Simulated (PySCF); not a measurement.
A PySCF script (with the pyscf-properties extension) for the NMR shieldings of SMILES B1CC[SiH](CBr)CC1, C₅H₁₂BBrSi, on a GFN2-xTB geometry:

```python
import basis_set_exchange as bse
import numpy as np
from pyscf import gto, dft
from pyscf.prop import nmr

atoms = """
Br   -2.774586    0.107501    2.187206
C    -2.772978   -0.251461    0.272962
Si   -0.987137   -0.198046   -0.411237
C    -0.190923    1.484857   -0.069047
C     1.279322    1.474303   -0.506155
B     2.158416    0.217205   -0.156472
C     1.593327   -1.240669    0.019355
C     0.143711   -1.419631    0.490236
H    -3.240846   -1.221905    0.143397
H    -3.408483    0.504424   -0.176896
H    -1.119484   -0.495526   -1.852026
H    -0.232500    1.693413    1.003028
H    -0.715153    2.305676   -0.563005
H     1.754483    2.403871   -0.179686
H     1.310597    1.515352   -1.602985
H     3.325579    0.348239   -0.177125
H     2.248452   -1.853815    0.644885
H     1.682477   -1.674014   -0.985643
H    -0.160525   -2.459170    0.350363
H     0.101102   -1.229925    1.565808
"""
names = dict.fromkeys(["Br", "C", "Si", "B", "H"], "pcSseg-1")
basis = {el: gto.basis.parse(bse.get_basis(n, elements=[el], fmt="nwchem")) for el, n in names.items()}
mol = gto.M(atom=atoms, basis=basis, charge=0, verbose=0)
mf = dft.RKS(mol, xc="PBE0")
mf.grids.level = 2
mf.grids.alignment = dft.numint.BLKSIZE   # the property module wants whole blocks of grid points
mf.conv_tol = 1e-9
mf.kernel()

calc = nmr.RKS(mf)   # GIAO
C = mf.mo_coeff
Co = C[:, mf.mo_occ > 0]
resp = mf.gen_response(singlet=True, hermi=2)
def vind(x):   # induced exchange potential for any number of trial vectors
    d = np.einsum("pi,xij,qj->xpq", C, 2 * x.reshape(-1, C.shape[1], Co.shape[1]), Co, optimize=True)
    return np.einsum("xpq,pi,qj->xij", resp(d - d.transpose(0, 2, 1)), C, Co, optimize=True).ravel()
mo1, _ = nmr.rhf.solve_mo1(calc, with_cphf=vind)
sigma = calc.kernel(mo1)
for i, s in enumerate(sigma):   # ppm
    print("%2d %-2s %9.2f" % (i, mol.atom_pure_symbol(i), np.trace(s) / 3))
```

**Question.** What are the results?

**Answer.** 
```
 0 Br   2501.24
 1 C     161.80
 2 Si    368.88
 3 C     179.77
 4 C     159.15
 5 B      11.75
 6 C     159.21
 7 C     179.92
 8 H      29.07
 9 H      29.08
10 H      27.18
11 H      30.20
12 H      30.77
13 H      28.97
14 H      30.71
15 H      23.90
16 H      28.96
17 H      30.71
18 H      30.75
19 H      30.21
```

These numbers come from an equivalent density-fitted implementation of the same equations, which agrees with the script to about 0.01 ppm for H and up to a few tenths of a ppm for heavy atoms, so last digits may differ.

Relativistic effects, spin–orbit coupling among them, are left out; they matter for Br and for the light atoms bonded to it.

Size and cost of the density-fitted run: 227 basis functions, 61 s wall time on 1 thread of an Arm Neoverse V1, shared host; peak memory 1 GiB.
